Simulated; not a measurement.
Polarisability of the barium ion Ba8+, [Kr] 4d10 5s2, at imaginary frequency. All-electron calculation, scalar-relativistic Kohn-Sham, LB94 model potential, spin-polarised, spherical densities, finite nucleus; Fermi nuclear charge, rms radius 4.8378 fm. Program: a radial shooting solver on a logarithmic mesh with Libxc functionals. Response by self-consistent Sternheimer equations with the Hartree and adiabatic LDA kernel, the relativistic mass of each level held fixed and spin-orbit coupling left out.

| w (hartree) | alpha1(iw) (bohr^3) | alpha2(iw) (bohr^5) |
|---|---|---|
| 0.00266 | 2.883 | 3.464 |
| 0.0143 | 2.883 | 3.464 |
| 0.0360 | 2.879 | 3.462 |
| 0.0697 | 2.868 | 3.459 |
| 0.118 | 2.839 | 3.450 |
| 0.186 | 2.778 | 3.429 |
| 0.280 | 2.657 | 3.387 |
| 0.413 | 2.442 | 3.301 |
| 0.605 | 2.109 | 3.134 |
| 0.892 | 1.676 | 2.826 |
| 1.35 | 1.225 | 2.312 |
| 2.12 | 0.8352 | 1.611 |
| 3.59 | 0.5109 | 0.9043 |
| 6.94 | 0.2322 | 0.3856 |
| 17.5 | 0.05868 | 0.09078 |

Static values: alpha1 = 2.883 bohr^3 (0.4272 angstrom^3; uncoupled 5.064), alpha2 = 3.464 bohr^5, alpha3 = 9.146 bohr^7. C6 = 7.694, C8 = 58.53, triple-dipole C9 = 14.71 atomic units. One-pole (London) frequency 4 C6 / (3 alpha1^2) = 1.234 hartree, against 4.982 for minus the highest occupied eigenvalue.

The run behind this took 2.6 s of wall time on one thread (processor not recorded).
